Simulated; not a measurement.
Neutral tellurium, configuration [Kr] 4d10 5s2 5p4 (the NIST ground configuration).

All-electron calculation, Dirac Kohn-Sham, PBEsol, spin-unpolarised, spherical densities, point nucleus; open shells fill j = l - 1/2 first. Program: a radial shooting solver on a logarithmic mesh with Libxc functionals.

Energy parts (eV):
| part | energy |
|---|---|
| total | -184872.096 |
| kinetic | 195506.886 |
| electron-nucleus | -449203.541 |
| Hartree | 73535.628 |
| exchange-correlation | -4711.069 |

Orbitals (lengths in bohr, moments of r in powers of bohr):
| orbital | occ. | eigenvalue (eV) | <r^4> |
|---|---|---|---|
| 1s1/2 | 2 | -31590.65 | 2.875e-06 |
| 2s1/2 | 2 | -4842.928 | 0.0004922 |
| 2p1/2 | 2 | -4537.986 | 0.0003151 |
| 2p3/2 | 4 | -4263.709 | 0.0003755 |
| 3s1/2 | 2 | -963.3874 | 0.02147 |
| 3p1/2 | 2 | -838.0028 | 0.02058 |
| 3p3/2 | 4 | -786.8893 | 0.02358 |
| 3d3/2 | 4 | -565.5482 | 0.01950 |
| 3d5/2 | 6 | -554.8557 | 0.02035 |
| 4s1/2 | 2 | -163.8026 | 0.6473 |
| 4p1/2 | 2 | -120.7040 | 0.8250 |
| 4p3/2 | 4 | -110.9633 | 0.9517 |
| 4d3/2 | 4 | -42.2379 | 2.120 |
| 4d5/2 | 6 | -40.7688 | 2.237 |
| 5s1/2 | 2 | -15.0192 | 38.50 |
| 5p1/2 | 2 | -6.4296 | 103.0 |
| 5p3/2 | 2 | -5.6321 | 127.2 |

The highest occupied level is 5p3/2 at -5.632 eV. Summed over all electrons, <r^2> = 61.67 bohr^2, which gives a Langevin (diamagnetic) susceptibility term of -48.8 x 10^-6 cm^3/mol. For comparison, the ionisation energy in NIST's Atomic Spectra Database is 9.010 eV (measured). In exact Kohn-Sham theory the highest level is minus the ionisation energy, but local and semilocal functionals leave it too shallow, through self-interaction and a potential that decays too fast; potentials with the right tail come closer.

Beside tabulated values, note that spin-unpolarised runs miss the spin-polarisation part of the exchange energy of open shells.

Run time: the run behind this took 0.15 s of wall time on one thread of AMD EPYC 7R43. The host was shared with other jobs, which can slow a run.
